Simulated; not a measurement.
Relaxation path of C3H9Ge (intended: SMILES C[C](C)[GeH3]) (positions of C3 and Ge4 exchanged). Calculation: B3LYP (VWN5)/def2-TZVP, unrestricted.

SMILES: C[C](C)[GeH3]
```xyz
13

C     -0.4378     1.5117    -0.0089
C     -0.1397     0.0580    -0.0181
C      1.6624    -0.6025    -0.1146
Ge    -1.2886    -0.8789     0.1117
H     -1.2060     1.7653    -0.7432
H     -0.8242     1.8306     0.9647
H      0.4551     2.0938    -0.2293
H     -2.1711    -0.4999    -0.4089
H     -1.0332    -1.8607    -0.2789
H     -1.5723    -1.0084     1.1632
H      1.7846    -1.9129     0.6038
H      2.1389    -0.8706    -1.5165
H      2.6320     0.3746     0.4750
```
Charge 0, spin multiplicity 2.

Energy above the end point at the optimiser's evaluations (trial steps that it rejected included):

```csv
evaluation,kcal/mol
1,468.30
5,2.62
9,0.88
13,0.35
17,0.18
21,0.09
24,0.08
28,0.19
32,0.05
36,0.02
40,0.00
44,0.00
```

Distances along the way (Å):

```
evaluation  C3–H8  C3–H9  C3–H10  Ge4–H11
----------  -----  -----  ------  -------
1            3.85   2.98    3.50     3.28
9            4.12   3.25    3.93     3.02
18           4.06   3.27    4.04     3.03
26           4.01   3.27    4.09     3.03
35           3.87   3.31    4.17     3.02
44           3.79   3.34    4.19     3.02
```

Outcome: it is the intended molecule with like atoms exchanged; minimum (Cs). <S²> = 0.75.
